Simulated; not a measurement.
Z-matrix (Å, degrees):
```
C
Al 1 1.948
H 1 1.095 2 109.8
H 1 1.095 2 109.9 3 117.0
H 1 1.091 2 114.3 3 -121.3
Te 2 2.532 1 122.7 3 117.6
H 2 1.585 1 122.5 3 -62.3
Si 6 2.494 2 93.5 1 0.2
H 8 1.484 6 107.1 2 179.7
H 8 1.485 6 111.2 2 60.4
H 8 1.485 6 111.2 2 -61.0
```

Charge 0, multiplicity 1. Te: def2 effective core potential.

(1) List the r2SCAN/def2-TZVPP orbital energies in eV. (Estimate.)

## Answers

(1) Computed: Occupied: -1791.53, -1517.28, -272.59, -168.43, -141.96, -117.56, -117.47, -117.39, -110.77, -96.85, -96.79, -96.79, -71.11, -70.93, -70.84, -41.39, -41.36, -41.28, -41.21, -41.21, -17.89, -16.28, -13.45, -10.30, -10.19, -10.04, -9.13, -9.03, -7.99, -7.31, -6.86, -5.97. Lowest empty: -1.75, -1.07, -0.50, 0.01, 0.65, 1.05, 1.18, 1.99.
